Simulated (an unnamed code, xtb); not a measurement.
Ligand exchange: C3H8OSi + HOCN → C2H6O2Si + C2H3N

Species: C3H8OSi `C=C[SiH](C)O`, singlet; HOCN (cyanic acid) `N#CO`, singlet; C2H6O2Si `C=C[SiH](O)O`, singlet; C2H3N (acetonitrile) `CC#N`, singlet. The partners trade CH3 for OH: Si–CH3 and C–OH bonds give way to Si–OH and C–CH3.

Shapes, held fixed at every level: PBE0-D4/def2-TZVP. Flexible molecules stand in one conformer, not always the lowest. Programs: unnamed code, xtb 6.7.1. The zero-point and thermal change to 298 K, harmonic and unscaled (PBE0-D4/def2-TZVP), is +3.5 kJ/mol.

Question: Estimate ΔH(298 K) of this reaction.

Answer: The highest level, CCSD(T)/CBS estimate, gives ΔH(298 K) = -194.4 kJ/mol; the levels span -194.4 to +28.3. They disagree on the sign: 1 of 8 are positive. GFN0-xTB strays far from the other rows. The column of differences is taken from that level and isn't an error. No measured value is set beside it here. The CBS estimate extrapolates MP2 from def2-TZVPP and def2-QZVPP and adds CCSD(T) − MP2 in the triple-zeta set, cores frozen.

```tsv
level	kind	ΔH(298 K) (kJ/mol)	less CCSD(T)/CBS estimate
GFN0-xTB	semi-empirical	+28.3	+222.7
HF/def2-SVP	Hartree–Fock	-186.2	+8.2
r2SCAN-D4/def2-TZVPP	meta-GGA	-181.0	+13.4
wB97M-V/def2-TZVPP	range-separated hybrid	-187.4	+7.0
CCSD/def2-SVP	coupled cluster or CI	-175.9	+18.5
CCSD(T)/def2-TZVPP	coupled cluster or CI	-191.0	+3.4
CCSD/def2-TZVPP	coupled cluster or CI	-194.1	+0.3
CCSD(T)/CBS estimate	coupled cluster or CI	-194.4	0.0
```

The unnamed code was a development build.
